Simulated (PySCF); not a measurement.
Order these species by their calculated properties.

Each SMILES stands for a single optimised conformer of the isolated species, non-relativistic unless stated; the electronic structure was computed with PySCF and density fitting.

Dipoles, sizes and rotational constants follow the conformer. The torsions of the flexible species, by atom-mapped SMILES:
- `[CH2:1]=[C:2]([Cl:3])[SiH2:4][O:5][CH3:6]`: C1–C2–Si4–O5 0°, C2–Si4–O5–C6 180°
- `[CH3:1][C:2](=[O:3])[Si@@H:4]([CH3:5])[Cl:6]`: C1–C2–Si4–C5 -99°
- `[OH:1][SiH2:2][C@@H:3]1[CH2:4][C@@H:5]1[Cl:6]`: O1–Si2–C3–C4 28°, H–O1–Si2–C3 52°
- `[CH2:1]=[CH:2][C@@H:3]([CH3:4])[C:5](=[CH2:6])[Cl:7]`: C1–C2–C3–C4 120°, C2–C3–C5–C6 116°
- `[OH:1][SiH2:2][C@@H:3]1[CH2:4][C@H:5]1[Cl:6]`: O1–Si2–C3–C4 33°, H–O1–Si2–C3 180°
- `[CH2:1]=[C:2]([Cl:3])[O:4][CH2:5][SiH3:6]`: C1–C2–O4–C5 -179°, C2–O4–C5–Si6 180°
- `[O:1]=[C:2]=[C:3]([F:4])[CH2:5][CH2:6][SiH3:7]`: C2–C3–C5–C6 103°, C3–C5–C6–Si7 177°
- `[CH2:1]=[C:2]([C:3]#[N:4])/[CH:5]=[N:6]/[SiH2:7][PH2:8]`: C1–C2–C5–N6 -179°, C5–N6–Si7–P8 102°, H–P8–Si7–N6 52°, H–P8–Si7–N6 145°
- `[CH3:1][SiH2:2]/[C:3]([F:4])=[CH:5]/[CH:6]=[O:7]`: C1–Si2–C3–F4 -62°, C3–C5–C6–O7 180°

The conformers of `Cl[C@H]1CCO[SiH2]1` aren't listed.

Task: Rank by lowest triplet excitation (Tamm–Dancoff), lowest first (TDA PBE0/def2-SVPD at GFN2-xTB geometries).
A. `Cl[C@H]1CCO[SiH2]1`
B. `ClC(=C)[C@@H](C=C)C`
C. `O[SiH2][C@H]1[C@H](C1)Cl`
D. `CC(=O)[Si@@H](C)Cl`
E. `C=C(Cl)[SiH2]OC`
F. `O[SiH2][C@@H]1C[C@H]1Cl`

Result: D (2.81 eV), E (3.99 eV), B (4.15 eV), A (5.90 eV), F (6.06 eV), C (6.24 eV).

Task: Rank by electronic spatial extent ⟨r²⟩ about the centre of nuclear charge, lowest first (PBE0/def2-SVPD at GFN2-xTB geometries).
A. `C=C[C@@H](C)C(=C)Cl`
B. `C=C(Cl)OC[SiH3]`
C. `O[SiH2][C@@H]1C[C@H]1Cl`
D. `C=C(Cl)[SiH2]OC`
E. `O[SiH2][C@@H]1C[C@@H]1Cl`

Result: E (890 bohr²), A (1010 bohr²), C (1114 bohr²), D (1166 bohr²), B (1211 bohr²).

Task: By how much do the two ends of that ranking differ?

Result: By 321 bohr², between `C=C(Cl)OC[SiH3]` and `O[SiH2][C@@H]1C[C@@H]1Cl`.

Task: Rank by smallest rotational constant, highest first (GFN2-xTB).
A. `C=C(C#N)/C=N/[SiH2]P`
B. `C[SiH2]/C(F)=C/C=O`
C. `O=C=C(F)CC[SiH3]`
D. `O[SiH2][C@@H]1C[C@@H]1Cl`

Result: D (1.406 GHz), B (0.879 GHz), C (0.784 GHz), A (0.597 GHz).

Task: Rank by dipole moment, highest first (PBE0/def2-SVPD at GFN2-xTB geometries).
A. `C=C(Cl)OC[SiH3]`
B. `O[SiH2][C@@H]1C[C@H]1Cl`
C. `C=C[C@@H](C)C(=C)Cl`
D. `[Si@H](C)(Cl)C(C)=O`
E. `ClC([SiH2]OC)=C`

Result: B (2.83 D), E (2.32 D), D (1.80 D), C (1.51 D), A (1.08 D).

Task: Rank by lowest singlet excitation, lowest first (TDDFT PBE0/def2-SVPD at GFN2-xTB geometries).
A. `C=C[C@@H](C)C(=C)Cl`
B. `Cl[C@H]1CCO[SiH2]1`
C. `C=C(Cl)[SiH2]OC`
D. `O(C[SiH3])C(Cl)=C`

Result: D (5.68 eV), A (6.25 eV), C (6.39 eV), B (6.57 eV).

Task: Give the two extremes of that set as wavelengths.

Result: `C=C(Cl)OC[SiH3]`: 218 nm; `Cl[C@H]1CCO[SiH2]1`: 189 nm.

Task: Rank by HOMO–LUMO gap, lowest first (PBE0/def2-SVPD at GFN2-xTB geometries).
A. `[SiH2](O)[C@@H]1C[C@@H]1Cl`
B. `O[SiH2][C@@H]1C[C@H]1Cl`
C. `CC(=O)[Si@@H](C)Cl`
D. `Cl[C@H]1CCO[SiH2]1`
E. `C=C(Cl)[SiH2]OC`

Result: C (5.61 eV), E (6.95 eV), B (7.54 eV), D (7.96 eV), A (8.36 eV).

Task: Give the two extremes of that set in kcal/mol.

Result: `CC(=O)[Si@@H](C)Cl`: 129 kcal/mol; `O[SiH2][C@@H]1C[C@@H]1Cl`: 193 kcal/mol.

Cost: 10 timed runs behind this (inputs of 13 to 16 atoms) took 29 s to 1.7 min of wall time each (median 53 s), on one thread of various Arm Neoverse and Intel Xeon processors. The hosts were shared, so the times are rough.
